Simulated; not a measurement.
Values are calculated unless marked as measured or tabulated.
Species: Sg4+. Configuration: [Rn] 5f14 6d2.

Code: a radial shooting solver on a logarithmic mesh with Libxc functionals. Model: Dirac Kohn-Sham, BLYP, spin-unpolarised, spherical densities, finite nucleus; open shells fill j = l - 1/2 first; Fermi nuclear charge, rms radius 5.97 fm (estimated from 0.836 A^(1/3) + 0.57 fm).

Energy parts (hartree):
| part | energy |
|---|---|
| total | -40744.1256 |
| kinetic | 54958.1256 |
| electron-nucleus | -109727.0842 |
| Hartree | 14654.0852 |
| exchange-correlation | -629.2521 |

Orbitals (lengths in bohr, moments of r in powers of bohr; r(max) is where P^2 peaks):
| orbital | occ. | eigenvalue (hartree) | r(max) | <r> | small-component weight |
|---|---|---|---|---|---|
| 1s1/2 | 2 | -6069.828 | 0.006081 | 0.01088 | 1.79e-01 |
| 2s1/2 | 2 | -1202.236 | 0.03845 | 0.04470 | 4.35e-02 |
| 2p1/2 | 2 | -1168.078 | 0.02596 | 0.03522 | 4.40e-02 |
| 2p3/2 | 4 | -875.0958 | 0.03692 | 0.04757 | 3.45e-02 |
| 3s1/2 | 2 | -317.8403 | 0.1098 | 0.1176 | 1.52e-02 |
| 3p1/2 | 2 | -301.4856 | 0.1004 | 0.1092 | 1.53e-02 |
| 3p3/2 | 4 | -231.5505 | 0.1218 | 0.1313 | 1.25e-02 |
| 3d3/2 | 4 | -205.8912 | 0.09253 | 0.1122 | 1.24e-02 |
| 3d5/2 | 6 | -193.1414 | 0.09792 | 0.1184 | 1.17e-02 |
| 4s1/2 | 2 | -88.69775 | 0.2431 | 0.2528 | 5.83e-03 |
| 4p1/2 | 2 | -80.87059 | 0.2377 | 0.2488 | 5.74e-03 |
| 4p3/2 | 4 | -61.39825 | 0.2774 | 0.2898 | 4.66e-03 |
| 4d3/2 | 4 | -49.13598 | 0.2636 | 0.2820 | 4.44e-03 |
| 4d5/2 | 6 | -45.81711 | 0.2741 | 0.2934 | 4.20e-03 |
| 4f5/2 | 6 | -29.67102 | 0.2262 | 0.2738 | 3.85e-03 |
| 4f7/2 | 8 | -28.71868 | 0.2307 | 0.2791 | 3.76e-03 |
| 5s1/2 | 2 | -22.60018 | 0.4889 | 0.5065 | 2.12e-03 |
| 5p1/2 | 2 | -19.22712 | 0.4957 | 0.5179 | 2.01e-03 |
| 5p3/2 | 4 | -13.91318 | 0.5726 | 0.6017 | 1.58e-03 |
| 5d3/2 | 4 | -8.98958 | 0.5983 | 0.6468 | 1.35e-03 |
| 5d5/2 | 6 | -8.21754 | 0.6213 | 0.6739 | 1.26e-03 |
| 5f5/2 | 6 | -2.61625 | 0.6975 | 0.8489 | 8.05e-04 |
| 5f7/2 | 8 | -2.47948 | 0.7120 | 0.8718 | 7.68e-04 |
| 6s1/2 | 2 | -4.76725 | 1.001 | 1.081 | 5.57e-04 |
| 6p1/2 | 2 | -3.66866 | 1.066 | 1.174 | 4.69e-04 |
| 6p3/2 | 4 | -2.72453 | 1.270 | 1.414 | 3.23e-04 |
| 6d3/2 | 2 | -1.50855 | 1.585 | 1.853 | 1.80e-04 |
| 6d5/2 | 0 | -1.43217 | 1.666 | 1.943 | 1.63e-04 |

The highest occupied level is 6d3/2 at -41.050 eV. The electron density at the nucleus is 2.053e+07 e/bohr^3. Summed over all electrons, <r^2> = 45.71 bohr^2, which gives a Langevin (diamagnetic) susceptibility term of -36.2 x 10^-6 cm^3/mol. The density falls to 0.001 e/bohr^3 at r = 3.35 bohr. For comparison, the ionisation energy in NIST's Atomic Spectra Database is 47.2 eV (semi-empirical). In exact Kohn-Sham theory the highest level is minus the ionisation energy, but local and semilocal functionals leave it too shallow, through self-interaction and a potential that decays too fast; potentials with the right tail come closer.

Beside tabulated values, note that spin-unpolarised runs miss the spin-polarisation part of the exchange energy of open shells.

Timing: the run behind this needed 0.22 s of wall time on one thread (processor not recorded).
